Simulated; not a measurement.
A structure relaxed at r2SCAN-D4/def2-SVP, charge 0, singlet:

Cartesian coordinates in Å:
```
Cu 1.017 -1.493 -1.405
As 0.008 -0.007 -0.007
C 1.078 0.677 1.467
C -0.642 1.643 -0.809
C -1.581 -0.633 0.928
H 0.491 1.382 2.074
H 1.967 1.186 1.066
H 1.411 -0.162 2.095
H 0.199 2.179 -1.270
H -1.375 1.403 -1.592
H -1.113 2.282 -0.046
H -2.340 -0.935 0.192
H -1.321 -1.508 1.540
H -1.986 0.162 1.572
C 1.835 -2.705 -2.544
N 2.351 -3.471 -3.263
```

Problem. Give its formula, name or SMILES and point group.

Solution. Cu(AsMe3)(CN) (C4H9AsCuN). Point group C3v (tolerance 0.1 Å).

Problem. Summarise the bond lengths by kind (pairs closer than 1.2 times the sum of covalent radii, bridged metal pairs left out).

Solution. 3 × As–C 1.95 Å; 1 × As–Cu 2.28 Å; 1 × C–Cu 1.85 Å; 1 × C–N 1.17 Å; 9 × C–H 1.10 Å. The metal has 2 neighbours: As 2.28 Å, C 1.85 Å.

The r2SCAN-D4/def2-SVP relaxation behind this (16 atoms in its input) took 12 s of wall time on one NVIDIA H100 GPU, with 2 threads of AMD EPYC 7R13. The host and GPU were shared with other jobs. The program was a development build.
